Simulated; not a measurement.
Rf, 104 electrons, occupied as [Rn] 5f14 6d(up 1.25, down 0.75) 7s2 (fractional occupations, a model configuration).

Calculated with a radial shooting solver on a logarithmic mesh with Libxc functionals: scalar-relativistic Kohn-Sham, r2SCAN, spin-polarised, spherical densities, finite nucleus; meta-GGA in the generalised Kohn-Sham scheme; Fermi nuclear charge, rms radius 5.95 fm (estimated from 0.836 A^(1/3) + 0.57 fm).

Energy parts (hartree):
total: -38465.6198
kinetic: 48113.7849
electron-nucleus: -100020.7738
Hartree: 14033.9201
exchange-correlation: -592.5510

Orbitals (lengths in bohr, moments of r in powers of bohr; r(max) is where P^2 peaks; r(90%) holds 90 % of the orbital's charge):
[
 {"orbital": "1s up", "occ.": "1", "eigenvalue (hartree)": "-5799.364", "r(90%)": "0.0211", "<r>": "0.01124", "r(max)": "0.006350", "<1/r>": "156.3"},
 {"orbital": "1s down", "occ.": "1", "eigenvalue (hartree)": "-5799.364", "r(90%)": "0.0211", "<r>": "0.01124", "r(max)": "0.006350", "<1/r>": "156.3"},
 {"orbital": "2s up", "occ.": "1", "eigenvalue (hartree)": "-1141.149", "r(90%)": "0.0741", "<r>": "0.04711", "r(max)": "0.03946", "<1/r>": "36.95"},
 {"orbital": "2s down", "occ.": "1", "eigenvalue (hartree)": "-1141.149", "r(90%)": "0.0741", "<r>": "0.04711", "r(max)": "0.03946", "<1/r>": "36.95"},
 {"orbital": "2p up", "occ.": "3", "eigenvalue (hartree)": "-899.0453", "r(90%)": "0.0752", "<r>": "0.04576", "r(max)": "0.03520", "<1/r>": "28.36"},
 {"orbital": "2p down", "occ.": "3", "eigenvalue (hartree)": "-899.0450", "r(90%)": "0.0752", "<r>": "0.04576", "r(max)": "0.03520", "<1/r>": "28.36"},
 {"orbital": "3s up", "occ.": "1", "eigenvalue (hartree)": "-299.6956", "r(90%)": "0.180", "<r>": "0.1221", "r(max)": "0.1129", "<1/r>": "13.41"},
 {"orbital": "3s down", "occ.": "1", "eigenvalue (hartree)": "-299.6956", "r(90%)": "0.180", "<r>": "0.1221", "r(max)": "0.1129", "<1/r>": "13.41"},
 {"orbital": "3p up", "occ.": "3", "eigenvalue (hartree)": "-234.1062", "r(90%)": "0.194", "<r>": "0.1294", "r(max)": "0.1190", "<1/r>": "11.05"},
 {"orbital": "3p down", "occ.": "3", "eigenvalue (hartree)": "-234.1063", "r(90%)": "0.194", "<r>": "0.1294", "r(max)": "0.1190", "<1/r>": "11.05"},
 {"orbital": "3d up", "occ.": "5", "eigenvalue (hartree)": "-187.6768", "r(90%)": "0.184", "<r>": "0.1187", "r(max)": "0.09809", "<1/r>": "10.07"},
 {"orbital": "3d down", "occ.": "5", "eigenvalue (hartree)": "-187.6767", "r(90%)": "0.184", "<r>": "0.1187", "r(max)": "0.09809", "<1/r>": "10.07"},
 {"orbital": "4s up", "occ.": "1", "eigenvalue (hartree)": "-82.01663", "r(90%)": "0.373", "<r>": "0.2614", "r(max)": "0.2502", "<1/r>": "5.873"},
 {"orbital": "4s down", "occ.": "1", "eigenvalue (hartree)": "-82.01646", "r(90%)": "0.373", "<r>": "0.2614", "r(max)": "0.2502", "<1/r>": "5.873"},
 {"orbital": "4p up", "occ.": "3", "eigenvalue (hartree)": "-60.66441", "r(90%)": "0.414", "<r>": "0.2872", "r(max)": "0.2737", "<1/r>": "4.971"},
 {"orbital": "4p down", "occ.": "3", "eigenvalue (hartree)": "-60.66429", "r(90%)": "0.414", "<r>": "0.2872", "r(max)": "0.2737", "<1/r>": "4.971"},
 {"orbital": "4d up", "occ.": "5", "eigenvalue (hartree)": "-42.88075", "r(90%)": "0.437", "<r>": "0.2967", "r(max)": "0.2762", "<1/r>": "4.470"},
 {"orbital": "4d down", "occ.": "5", "eigenvalue (hartree)": "-42.88057", "r(90%)": "0.437", "<r>": "0.2967", "r(max)": "0.2762", "<1/r>": "4.470"},
 {"orbital": "4f up", "occ.": "7", "eigenvalue (hartree)": "-25.39661", "r(90%)": "0.436", "<r>": "0.2851", "r(max)": "0.2353", "<1/r>": "4.122"},
 {"orbital": "4f down", "occ.": "7", "eigenvalue (hartree)": "-25.39646", "r(90%)": "0.436", "<r>": "0.2851", "r(max)": "0.2353", "<1/r>": "4.122"},
 {"orbital": "5s up", "occ.": "1", "eigenvalue (hartree)": "-19.46032", "r(90%)": "0.742", "<r>": "0.5272", "r(max)": "0.5064", "<1/r>": "2.726"},
 {"orbital": "5s down", "occ.": "1", "eigenvalue (hartree)": "-19.45978", "r(90%)": "0.742", "<r>": "0.5272", "r(max)": "0.5064", "<1/r>": "2.726"},
 {"orbital": "5p up", "occ.": "3", "eigenvalue (hartree)": "-12.57826", "r(90%)": "0.852", "<r>": "0.6008", "r(max)": "0.5701", "<1/r>": "2.294"},
 {"orbital": "5p down", "occ.": "3", "eigenvalue (hartree)": "-12.57793", "r(90%)": "0.852", "<r>": "0.6008", "r(max)": "0.5701", "<1/r>": "2.294"},
 {"orbital": "5d up", "occ.": "5", "eigenvalue (hartree)": "-6.35371", "r(90%)": "0.997", "<r>": "0.6886", "r(max)": "0.6317", "<1/r>": "1.939"},
 {"orbital": "5d down", "occ.": "5", "eigenvalue (hartree)": "-6.35354", "r(90%)": "0.997", "<r>": "0.6886", "r(max)": "0.6317", "<1/r>": "1.939"},
 {"orbital": "5f up", "occ.": "7", "eigenvalue (hartree)": "-0.66025", "r(90%)": "1.48", "<r>": "0.9406", "r(max)": "0.7400", "<1/r>": "1.408"},
 {"orbital": "5f down", "occ.": "7", "eigenvalue (hartree)": "-0.65859", "r(90%)": "1.48", "<r>": "0.9389", "r(max)": "0.7399", "<1/r>": "1.410"},
 {"orbital": "6s up", "occ.": "1", "eigenvalue (hartree)": "-2.89519", "r(90%)": "1.63", "<r>": "1.146", "r(max)": "1.049", "<1/r>": "1.169"},
 {"orbital": "6s down", "occ.": "1", "eigenvalue (hartree)": "-2.89245", "r(90%)": "1.63", "<r>": "1.144", "r(max)": "1.049", "<1/r>": "1.170"},
 {"orbital": "6p up", "occ.": "3", "eigenvalue (hartree)": "-1.26905", "r(90%)": "2.12", "<r>": "1.461", "r(max)": "1.283", "<1/r>": "0.8876"},
 {"orbital": "6p down", "occ.": "3", "eigenvalue (hartree)": "-1.26126", "r(90%)": "2.11", "<r>": "1.457", "r(max)": "1.281", "<1/r>": "0.8899"},
 {"orbital": "6d up", "occ.": "1.25", "eigenvalue (hartree)": "-0.08094", "r(90%)": "4.57", "<r>": "2.795", "r(max)": "1.934", "<1/r>": "0.4741"},
 {"orbital": "6d down", "occ.": "0.75", "eigenvalue (hartree)": "-0.06897", "r(90%)": "4.67", "<r>": "2.836", "r(max)": "1.932", "<1/r>": "0.4703"},
 {"orbital": "7s up", "occ.": "1", "eigenvalue (hartree)": "-0.22405", "r(90%)": "4.84", "<r>": "3.287", "r(max)": "2.784", "<1/r>": "0.3812"},
 {"orbital": "7s down", "occ.": "1", "eigenvalue (hartree)": "-0.21461", "r(90%)": "4.91", "<r>": "3.327", "r(max)": "2.805", "<1/r>": "0.3762"}
]

The highest occupied level is 6d down at -1.877 eV. The electron density at the nucleus is 1.95e+07 e/bohr^3 (large components only). Summed over all electrons, <r^2> = 88.48 bohr^2, which gives a Langevin (diamagnetic) susceptibility term of -70.1 x 10^-6 cm^3/mol.

Timing: the calculation behind this took 0.31 s of wall time on one thread (processor not recorded).
